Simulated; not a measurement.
Md82+, configuration [Ar] 3d1 (the NIST ground configuration).

Calculated with a radial shooting solver on a logarithmic mesh with Libxc functionals: scalar-relativistic Kohn-Sham, BLYP, spin-polarised, spherical densities, finite nucleus; open shells are filled with parallel spins first (spin-orbit coupling, left out, can overturn this in heavy ions); Fermi nuclear charge, rms radius 5.89 fm (estimated from 0.836 A^(1/3) + 0.57 fm).

Energy parts (hartree):
| part | energy |
|---|---|
| total | -26984.1172 |
| kinetic | 34860.5561 |
| electron-nucleus | -63945.1029 |
| Hartree | 2381.8871 |
| exchange-correlation | -281.4575 |

Orbitals (lengths in bohr, moments of r in powers of bohr; <r^-3> diverges for s and p1/2; r(90%) holds 90 % of the orbital's charge):
1s up: occ. 1; eigenvalue (hartree) -5649.061; r(90%) 0.0221; <r> 0.01180; <r^4> 1.169e-07
1s down: occ. 1; eigenvalue (hartree) -5649.057; r(90%) 0.0221; <r> 0.01180; <r^4> 1.169e-07
2s up: occ. 1; eigenvalue (hartree) -1311.681; r(90%) 0.0772; <r> 0.04921; <r^4> 0.00001476
2s down: occ. 1; eigenvalue (hartree) -1311.403; r(90%) 0.0772; <r> 0.04920; <r^4> 0.00001475
2p up: occ. 3; eigenvalue (hartree) -1103.552; <r^-3> 72540; r(90%) 0.0771; <r> 0.04709; <r^4> 0.00001473
2p down: occ. 3; eigenvalue (hartree) -1103.299; <r^-3> 72580; r(90%) 0.0771; <r> 0.04708; <r^4> 0.00001471
3s up: occ. 1; eigenvalue (hartree) -510.4000; r(90%) 0.179; <r> 0.1221; <r^4> 0.0004327
3s down: occ. 1; eigenvalue (hartree) -510.0009; r(90%) 0.179; <r> 0.1222; <r^4> 0.0004332
3p up: occ. 3; eigenvalue (hartree) -451.4801; <r^-3> 20860; r(90%) 0.188; <r> 0.1261; <r^4> 0.0005193
3p down: occ. 3; eigenvalue (hartree) -451.1023; <r^-3> 20830; r(90%) 0.188; <r> 0.1262; <r^4> 0.0005201
3d up: occ. 1; eigenvalue (hartree) -414.7435; <r^-3> 2167; r(90%) 0.173; <r> 0.1134; <r^4> 0.0003649
3d down: occ. 0; eigenvalue (hartree) -414.2682; <r^-3> 2165; r(90%) 0.173; <r> 0.1134; <r^4> 0.0003657

The highest occupied level is 3d up at -11285.7 eV. For comparison, the ionisation energy in NIST's Atomic Spectra Database is 11560 eV (theoretical). In exact Kohn-Sham theory the highest level is minus the ionisation energy, but local and semilocal functionals leave it too shallow, through self-interaction and a potential that decays too fast; potentials with the right tail come closer. Summed over all electrons, <r^2> = 0.1822 bohr^2, which gives a Langevin (diamagnetic) susceptibility term of -0.144 x 10^-6 cm^3/mol. The density falls to 0.001 e/bohr^3 at r = 0.42 bohr. The spin density at the nucleus is -150.8 e/bohr^3 (1s -21.8, 2s -444.4, 3s 315.4).

The run behind this took 0.17 s (wall time) on one thread (processor not recorded).
